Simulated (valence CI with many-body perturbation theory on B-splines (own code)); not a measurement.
**Cm83+: fill in the table**

Computed by configuration interaction combined with many-body perturbation theory (CI+MBPT): three valence electrons over a frozen Dirac-Fock core [Ne], radial functions for each j: 11 s, 11 p, 10 d, 8 f, 5 g, 2 h, with the one-electron correlation potential Σ1, the two-electron term Σ2, the three-electron term Σ3, Breit, model QED; selected CI, second order for the rest, scaled by the run's own slope (own B-spline code, finite nucleus).

The last digits are not significant, and no measured levels were compared; by estimate large intervals hold to a few tenths of a per cent, small ones and those within an open d or f shell to about a per cent.

```
                     Level  E (× 10³ cm⁻¹)
        (3s^2 3p1/2) J=1/2            0.00
        (3s 3p1/2^2) J=1/2          2112.0
        (3s^2 3p3/2) J=3/2           10580
(3s 3p1/2 3p3/2) J=3/2 [a]               ?
    (3s 3p1/2 3p3/2) J=5/2           12538
(3s 3p1/2 3p3/2) J=3/2 [b]           12717
    (3s 3p1/2 3p3/2) J=1/2               ?
        (3s^2 3d3/2) J=3/2               ?
(3s 3p1/2 3d3/2) J=3/2 [a]           14663
     (3p1/2^2 3p3/2) J=3/2               ?
    (3s 3p1/2 3d3/2) J=5/2           14898
    (3s 3p1/2 3d3/2) J=1/2           15220
        (3s^2 3d5/2) J=5/2           15305
(3s 3p1/2 3d3/2) J=3/2 [b]           15364
(3s 3p1/2 3d5/2) J=5/2 [a]           17091
     (3p1/2^2 3d3/2) J=3/2           17215
    (3s 3p1/2 3d5/2) J=7/2               ?
(3s 3p1/2 3d5/2) J=5/2 [b]           17384
    (3s 3p1/2 3d5/2) J=3/2               ?
     (3p1/2^2 3d5/2) J=5/2           19600
```

Levels are named by their leading jj configuration (3d3/2^4 stands for four electrons in 3d with j = 3/2), which in mixed levels can hold well under half, so a name can repeat and another be missing. Letters in brackets count levels of one name in rising energy.

Problem. The levels stand in rising order. What does the calculation give for the missing energies?

Solution. (3s 3p1/2 3p3/2) J=3/2 [a] 12324; (3s 3p1/2 3p3/2) J=1/2 12880; (3s^2 3d3/2) J=3/2 13273; (3p1/2^2 3p3/2) J=3/2 14878; (3s 3p1/2 3d5/2) J=7/2 17270; (3s 3p1/2 3d5/2) J=3/2 17418.

The calculation behind this took 1.7 min on one thread of Arm Neoverse N1. The host was shared, so the time is rough.
